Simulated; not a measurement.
Reactions of C2H6BrFSi, SMILES `C[Si](C)(F)Br`.

Computed with an electronic-structure code on PBE0-D4/def2-TZVP structures; ΔE is electronic, products minus reactants. CCSD(T)/CBS is the MP2 limit (def2-TZVPP, def2-QZVPP) plus CCSD(T) − MP2 in def2-TZVPP, frozen cores. This one scheme is used for every species. Functionals use def2-TZVPP. Triplets are unrestricted, without spin–orbit coupling. Elements past krypton have def2 core potentials. For Br, Sn, Te outer-core shells are correlated without core-valence functions, which leaves a few kJ/mol of doubt a bond. Scalar relativity is left out up to krypton. One conformer a species, not always the lowest.

| reaction | r2SCAN-D4 (eV) |
| --- | --- |
| `C[Si](C)(F)Br` + `[BH]1[NH][SnH2]1` → `[CH3][SnH]1[BH][NH]1` + `C[SiH](F)Br` | 0.35 |
| `C[Si](C)(F)Br` + HCl → `C[Si](F)(Cl)Br` + CH₄ | -1.04 |
| `C[Si](C)(F)Br` + H₂ → `C[SiH](C)Br` + H–F | 1.43 |
| `C[Si](C)(F)Br` + NH₃ → `C[Si](C)(N)F` + HBr | 0.43 |
| `C[Si](C)(F)Br` → `C[SiH](F)Br` + `[CH2]` (triplet) | 4.89 |
| `C[Si](C)(F)Br` → fluoromethane + `C[Si]Br` | 4.71 |
| `C[Si](C)(F)Br` + `CB[TeH]` → `CB[Te]C` + `C[SiH](F)Br` | 0.55 |
| `C[Si](C)(F)Br` → `CC[SiH](F)Br` | 0.74 |
| `C[Si](C)(F)Br` → `F[Si]Br` + ethane | 2.38 |
| `C[Si](C)(F)Br` → `FBr` + `C[Si]C` | 7.75 |

(1) Give the CCSD(T)/CBS values in the same order. (Estimate.)

Largest T1 diagnostic: 0.016, for `[BH]1[NH][SnH2]1`.

## Answers

(1) The program gave: 0.25, -0.99, 1.32, 0.43, 5.09, 4.59, 0.46, 0.69, 2.25, 7.64 eV.

Wall-clock times of runs on species here (2 to 13 atoms): PBE0-D4/def2-TZVPP single point (23 runs), 0.05 to 6.5 s each on 2 to 4 threads; MP2/def2-QZVPP single point (12 runs), 9.5 to 22 s each on 2 to 4 threads, plus one NVIDIA H100 GPU for 2 of the runs. They ran on various AMD EPYC, Arm Neoverse and Intel Xeon processors (where recorded). Some hosts and some GPUs were shared with other jobs. The program was a development build.
